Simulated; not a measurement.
Reaction (ligand exchange at the Si–C bond): `[F][AlH][CH](F)[SiH3]` + `CCB(O)S` → `CCB(S)O[SiH3]` + `F[CH2][AlH][F]`

Gas-phase electronic energies from the program, PBE0-D4/def2-TZVP geometries. CCSD(T)/CBS is the MP2 limit (def2-TZVPP, def2-QZVPP) plus CCSD(T) − MP2 in def2-TZVPP, frozen cores. One conformer a species, not always the lowest.

`[F][AlH][CH](F)[SiH3]`:

```xyz
10

F    -0.218    2.505    1.087
Al    0.674    1.127    1.258
C    -0.131   -0.522    0.544
F     0.722   -1.601    0.875
Si   -0.446   -0.520   -1.320
H     2.087    1.210    1.944
H    -1.098   -0.704    1.036
H    -1.455    0.538   -1.594
H     0.810   -0.193   -2.047
H    -0.945   -1.840   -1.783
```

`CCB(O)S`:

Z-matrix (Å, degrees):
```
C
C 1 1.524
H 1 1.092 2 111.2
H 1 1.092 2 111.2 3 -119.1
H 1 1.093 2 111.5 3 120.4
B 2 1.570 1 115.1 3 59.5
H 2 1.098 1 110.3 3 -177.8
H 2 1.098 1 110.3 3 -63.0
S 6 1.829 2 122.3 1 179.8
O 6 1.359 2 119.4 1 -0.2
H 9 1.341 6 96.6 2 -0.0
H 10 0.960 6 115.2 2 -180.0
```

`CCB(S)O[SiH3]`:

Cartesian coordinates in Å:
```
C 0.464 2.067 0.324
C -0.042 1.263 -0.866
B -0.225 -0.276 -0.599
S -0.807 -1.410 -1.910
O 0.048 -0.793 0.624
Si 0.020 -2.249 1.398
H 1.438 1.706 0.661
H 0.568 3.126 0.078
H -0.218 1.988 1.174
H 0.632 1.384 -1.723
H -1.002 1.663 -1.216
H -0.929 -0.469 -2.858
H -0.375 -3.338 0.469
H -0.952 -2.157 2.513
H 1.379 -2.506 1.931
```

`F[CH2][AlH][F]`:

Z-matrix (Å, degrees):
```
C
Al 1 1.974
F 1 1.392 2 112.9
H 1 1.099 2 111.0 3 121.4
H 1 1.099 2 111.1 3 -121.4
F 2 1.646 1 119.6 3 0.1
H 2 1.578 1 122.4 3 -180.0
```

```tsv
species	CCSD(T)/CBS(def2) energy (Eh)
`[F][AlH][CH](F)[SiH3]`	-771.78697
`CCB(O)S`	-578.15903
`CCB(S)O[SiH3]`	-868.47185
`F[CH2][AlH][F]`	-481.50843
```

Problem. Work out ΔE.

Solution. ΔE = (-868.47185) + (-481.50843) − (-771.78697) − (-578.15903) = -0.03428 Eh = -90.0 kJ/mol.

Largest T1 diagnostic among the species: 0.013.

In def2-TZVPP, CCSD(T) changes the Hartree–Fock value by +20.9 kJ/mol (the triples alone add +3.1 kJ/mol) and MP2 changes it by +17.5 kJ/mol. From PBE to PBE0 (25 % exact exchange), in def2-TZVPP and without D4, ΔE moves by −7.4 kJ/mol.

Wall-clock times of runs on species here (7 to 15 atoms): PBE0-D4/def2-TZVPP single point (4 runs), 2 to 3.1 s each on 2 to 4 threads, plus one NVIDIA H100 GPU for one of the runs; MP2/def2-QZVPP single point (4 runs), 4 to 26 s each on 2 to 4 threads, plus one NVIDIA H100 GPU for one of the runs; CCSD(T)/def2-TZVPP single point (4 runs), 6 s to 3.1 min each on 2 to 4 threads, plus one NVIDIA H100 GPU for one of the runs; PBE0-D4/def2-TZVP vibrational analysis (2 runs), 79 s to 3 min each on 2 to 4 threads. They ran on AMD EPYC 7R13 or Arm Neoverse V1. The hosts and some GPUs were shared, so the times are rough. The program was a development build.
